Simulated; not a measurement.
The thorium ion Th69+, configuration [Ar] 3d3 (the NIST ground configuration). All-electron calculation, scalar-relativistic Kohn-Sham, BLYP, spin-polarised, spherical densities, finite nucleus; open shells are filled with parallel spins first (spin-orbit coupling, left out, can overturn this in heavy ions); Fermi nuclear charge, rms radius 5.7848 fm. Program: a radial shooting solver on a logarithmic mesh with Libxc functionals.

Radial electron density D(r) = 4 pi r^2 rho(r):

```
   r/bohr * D(r) (the largest magnitude, 164, reaches the edge; | marks zero)
 0.001308 |        *
 0.001624 |           *
 0.002015 |               *
 0.002501 |                   *
 0.003104 |                        *
 0.003852 |                             *
 0.004781 |                                  *
 0.005886 |                                      *
 0.007306 |                                         *
 0.009067 |                                          *
  0.01125 |                                         *
  0.01397 |                                       *
  0.01733 |                                     *
  0.02151 |                                      *
  0.02649 |                                           *
  0.03287 |                                                  *
   0.0408 |                                                      *
  0.05063 |                                                  *
  0.06284 |                                       *
  0.07799 |                             *
   0.0968 |                           *
   0.1192 |                               *
   0.1479 |                            *
   0.1836 |                 *
   0.2278 |      *
   0.2828 | *
   0.3509 *
   0.4356 *
```

D(r) has 3 maxima, at r = 0.00892, 0.0415, 0.127 bohr, and minima at 0.0182, 0.0901 bohr, inside which lie 1.87, 10.84 electrons.

The run behind this took 0.13 s (wall time) on one thread (processor not recorded).
